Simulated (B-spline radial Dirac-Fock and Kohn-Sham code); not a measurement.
## Pa⁷⁺: non-radiative channels of the 3p1/2 vacancy

System: Pa⁷⁺ in the configuration 1s2 2s2 2p6 3s2 3p6 3d10 4s2 4p6 4d10 4f14 5s2 5p6 5d10 6s2 6p4.

Input of the calculation (task.json; shells as n, l, electrons):

```json
{"items": [{
  "Z": 91,
  "q": 7,
  "cfg": [[1, 0, 2], [2, 0, 2], [2, 1, 6], [3, 0, 2], [3, 1, 6], [3, 2, 10], [4, 0, 2], [4, 1, 6], [4, 2, 10], [4, 3, 14], [5, 0, 2], [5, 1, 6], [5, 2, 10], [6, 0, 2], [6, 1, 4]],
  "A": 231,
  "rrms": 5.6995,
  "do": ["binding", "quiet", "decay"],
  "holes": ["K", "L1", "L2", "L3", "M1", "M2", "M3", "M4", "M5", "N1", "N2", "N3", "N4", "N5", "N6", "N7"]
}]}
```

Launch: `python xray_run.py task.json out`

These are calculated numbers from a B-spline atomic structure program; the model is independent-particle rates on relativistic LDA orbitals of the hole state (multipoles up to L = 3, Coulomb Auger matrix elements, transition energies from Dirac-Fock). Kinetic energies are configuration averages from the vacuum level; the two-hole energies are estimated from single-hole states.

```
transition  kinetic energy (eV)  width (meV)  share (%)
   M2-M4N2                17.89          830        5.9
   M2-M5N2                184.4          931        6.6
   M2-M4N3                239.0          599        4.2
   M2-M3N6                313.3          486        3.4
   M2-M3N7                324.6          403        2.8
   M2-M4N4                500.0          280        2.0
   M2-M4N5                539.4          426        3.0
   M2-M4N6                885.4         2650       18.7
   M2-M4N7                893.9         4160       29.3
   M2-M4O1                960.0          199        1.4
   M2-M4O2               1026.1          162        1.1
   M2-N2N3               2629.2          149        1.0
   M2-N2N4               2893.6          153        1.1
   M2-N2N5               2928.6          239        1.7
   M2-N2N7               3281.7          162        1.1
   M2-N6N7               4144.5          169        1.2
```

Coster-Kronig rates are the weakest part of this model and often come out 1.5 to 2.5 times too large. The listed channels hold 85 % of the non-radiative rate. Summed by principal shells, of 14.2 eV in all: MMN 79.3 %, MNN 9.3 %, MMO 7.6 %, MNO 2.3 %, MMP 1.0 %, MNP 0.2 %.
